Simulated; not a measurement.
Calculated with an electronic-structure code (gas phase, PBE0-D4/def2-TZVP geometries, no zero-point term in ΔE). CCSD(T)/CBS is the MP2 limit (def2-TZVPP, def2-QZVPP) plus CCSD(T) − MP2 in def2-TZVPP, frozen cores. For Ge outer-core shells are correlated without core-valence functions, which leaves a few kJ/mol of doubt a bond. Scalar relativity is left out up to krypton. One conformer a species, not always the lowest.

Reaction (germylene formation by 1,1-elimination): `FC[CH2][GeH2][F]` → `CCF` + `[F][GeH]`

`FC[CH2][GeH2][F]`:

Z-matrix (Å, degrees):
```
C
C 1 1.506
F 1 1.386 2 110.1
H 1 1.095 2 111.7 3 -118.9
H 1 1.093 2 111.4 3 119.2
Ge 2 1.948 1 112.6 3 179.7
H 2 1.093 1 110.3 3 -59.9
H 2 1.094 1 110.3 3 59.0
F 6 1.747 2 105.9 1 58.2
H 6 1.537 2 113.4 1 -57.0
H 6 1.535 2 112.7 1 173.9
```

`CCF`:

```xyz
8

C     0.317   -0.533    0.455
C    -0.244    0.505   -0.476
F    -1.491    0.917   -0.033
H     1.300   -0.856    0.103
H    -0.335   -1.407    0.501
H     0.429   -0.129    1.463
H    -0.371    0.110   -1.489
H     0.395    1.391   -0.524
```

`[F][GeH]`:

Cartesian coordinates in Å:
```
F -0.561 0.089 -1.195
Ge 0.219 0.684 0.262
H 0.342 -0.773 0.933
```

```csv
species,MP2/CBS(def2) energy (Eh)
`FC[CH2][GeH2][F]`,-2355.37663
`CCF`,-178.85359
`[F][GeH]`,-2176.47731
```

(1) Work out ΔE.

Largest T1 diagnostic among the species: 0.014.

## Answers

(1) ΔE = (-178.85359) + (-2176.47731) − (-2355.37663) = 0.04573 Eh = +28.7 kcal/mol. CCSD(T)/CBS gives +25.4 kcal/mol.

In def2-TZVPP, CCSD(T) changes the Hartree–Fock value by +7.1 kcal/mol (the triples alone add +0.8 kcal/mol) and MP2 changes it by +10.4 kcal/mol. From PBE to PBE0 (25 % exact exchange), in def2-TZVPP and without D4, ΔE moves by +3.9 kcal/mol. The D4 term adds +3.1 kcal/mol with B3LYP and +1.7 kcal/mol with PBE0; it sums over pairs of atoms, weighted by their polarisabilities, and B3LYP, whose exchange is more repulsive, gets the larger term.

B3LYP here is the variant with VWN-RPA as its local correlation; programs differ in this.

Wall times of runs on species here (3 to 11 atoms): PBE0-D4/def2-TZVPP single point (3 runs), 1.1 to 3.7 s each on 2 to 4 threads; CCSD(T)/def2-TZVPP single point (3 runs), 3.3 s to 5.7 min each on 2 to 4 threads; PBE0-D4/def2-TZVP relaxation (3 runs), 8.5 to 24 s each on 2 to 4 threads; PBE0-D4/def2-TZVP vibrational analysis (2 runs), 13 to 30 s each on 2 threads; MP2/def2-QZVPP single point (2 runs), 10 to 39 s each on 2 to 4 threads; CCSD(T)/def2-QZVPP single point, 29 s on 2 threads. The processor was Arm Neoverse V1 (where recorded). Some hosts were shared with other jobs. The program was a development build.
